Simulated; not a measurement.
Rn XXXII, configuration [Kr] 4d10 4f9.

All-electron calculation, Dirac Kohn-Sham, LB94 model potential, spin-unpolarised, spherical densities, finite nucleus; open shells fill j = l - 1/2 first; Fermi nuclear charge, rms radius 5.6915 fm. Program: a radial shooting solver on a logarithmic mesh with Libxc functionals.

Energy parts (hartree):
kinetic: 27532.5694
electron-nucleus: -56905.1694
Hartree: 6620.2044
(The LB94 potential has no energy functional, so no total or exchange-correlation energy is given.)

Orbitals (lengths in bohr, moments of r in powers of bohr; r(max) is where P^2 peaks):
[
 {"orbital": "1s1/2", "occ.": "2", "eigenvalue (hartree)": "-3664.676", "r(max)": "0.009120", "small-component weight": "1.09e-01"},
 {"orbital": "2s1/2", "occ.": "2", "eigenvalue (hartree)": "-698.9009", "r(max)": "0.05359", "small-component weight": "2.54e-02"},
 {"orbital": "2p1/2", "occ.": "2", "eigenvalue (hartree)": "-674.8297", "r(max)": "0.03880", "small-component weight": "2.56e-02"},
 {"orbital": "2p3/2", "occ.": "4", "eigenvalue (hartree)": "-572.9426", "r(max)": "0.04702", "small-component weight": "2.22e-02"},
 {"orbital": "3s1/2", "occ.": "2", "eigenvalue (hartree)": "-200.1770", "r(max)": "0.1508", "small-component weight": "8.65e-03"},
 {"orbital": "3p1/2", "occ.": "2", "eigenvalue (hartree)": "-189.0814", "r(max)": "0.1400", "small-component weight": "8.62e-03"},
 {"orbital": "3p3/2", "occ.": "4", "eigenvalue (hartree)": "-165.9445", "r(max)": "0.1564", "small-component weight": "7.63e-03"},
 {"orbital": "3d3/2", "occ.": "4", "eigenvalue (hartree)": "-147.6966", "r(max)": "0.1209", "small-component weight": "7.52e-03"},
 {"orbital": "3d5/2", "occ.": "6", "eigenvalue (hartree)": "-142.8369", "r(max)": "0.1253", "small-component weight": "7.27e-03"},
 {"orbital": "4s1/2", "occ.": "2", "eigenvalue (hartree)": "-74.40133", "r(max)": "0.3337", "small-component weight": "3.20e-03"},
 {"orbital": "4p1/2", "occ.": "2", "eigenvalue (hartree)": "-69.47668", "r(max)": "0.3296", "small-component weight": "3.12e-03"},
 {"orbital": "4p3/2", "occ.": "4", "eigenvalue (hartree)": "-63.27292", "r(max)": "0.3606", "small-component weight": "2.75e-03"},
 {"orbital": "4d3/2", "occ.": "4", "eigenvalue (hartree)": "-55.22570", "r(max)": "0.3475", "small-component weight": "2.59e-03"},
 {"orbital": "4d5/2", "occ.": "6", "eigenvalue (hartree)": "-54.01374", "r(max)": "0.3565", "small-component weight": "2.50e-03"},
 {"orbital": "4f5/2", "occ.": "6", "eigenvalue (hartree)": "-43.68803", "r(max)": "0.2999", "small-component weight": "2.23e-03"},
 {"orbital": "4f7/2", "occ.": "3", "eigenvalue (hartree)": "-43.36093", "r(max)": "0.3036", "small-component weight": "2.19e-03"}
]

The highest occupied level is 4f7/2 at -1179.9 eV. The density falls to 0.001 e/bohr^3 at r = 1.15 bohr. For comparison, the ionisation energy in NIST's Atomic Spectra Database is 1180 eV (theoretical). In exact Kohn-Sham theory the highest level is minus the ionisation energy, but local and semilocal functionals leave it too shallow, through self-interaction and a potential that decays too fast; potentials with the right tail come closer. The electron density at the nucleus is 3.757e+06 e/bohr^3.

Beside tabulated values, note that spin-unpolarised runs miss the spin-polarisation part of the exchange energy of open shells.

The calculation behind this needed 0.16 s on one thread (processor not recorded).
